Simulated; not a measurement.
Results of a calculation; reference values are marked as such.
Mean orbital radii <r> (bohr) of neutral lawrencium, [Rn] 5f14 7s2 7p1, at several levels of relativity; Dirac values are averaged over j with weights 2j + 1. Spin-unpolarised spherical Kohn-Sham, PBE, point nucleus unless stated (finite: rms radius 5.9465 fm), a radial shooting solver on a logarithmic mesh with Libxc functionals. A level marked "c x" has the speed of light scaled by that factor and shares open shells by 2j + 1; other Dirac levels either fill j = l - 1/2 first or share by 2j + 1.

| shell | non-rel. | scalar-rel., finite nucleus | Dirac, 2j+1 shares | Dirac, c x 2 | change of magnitude, last against first (%) |
|---|---|---|---|---|---|
| 4p | 0.3132 | 0.2917 | 0.2885 | 0.3075 | -1.83 |
| 4d | 0.3057 | 0.3012 | 0.3014 | 0.3044 | -0.41 |
| 4f | 0.2858 | 0.2897 | 0.2903 | 0.2867 | +0.30 |
| 5s | 0.6328 | 0.5354 | 0.5351 | 0.6110 | -3.45 |
| 5p | 0.6532 | 0.6104 | 0.6053 | 0.6419 | -1.73 |
| 5d | 0.7071 | 0.7020 | 0.7037 | 0.7056 | -0.20 |
| 6s | 1.437 | 1.173 | 1.173 | 1.379 | -4.01 |
| 6p | 1.612 | 1.502 | 1.490 | 1.584 | -1.72 |
| 5f | 0.9210 | 0.9896 | 0.9961 | 0.9353 | +1.56 |
| 6d (empty) | 2.498 | 2.884 | 2.909 | 2.571 | +2.94 |
| 7s | 4.008 | 3.336 | 3.334 | 3.877 | -3.28 |
| 7p | 5.085 | 5.212 | 5.169 | 5.085 | -0.01 |

Timing: 4 timed runs behind this took 0.16 to 0.27 s of wall time each, on one thread (processor not recorded).
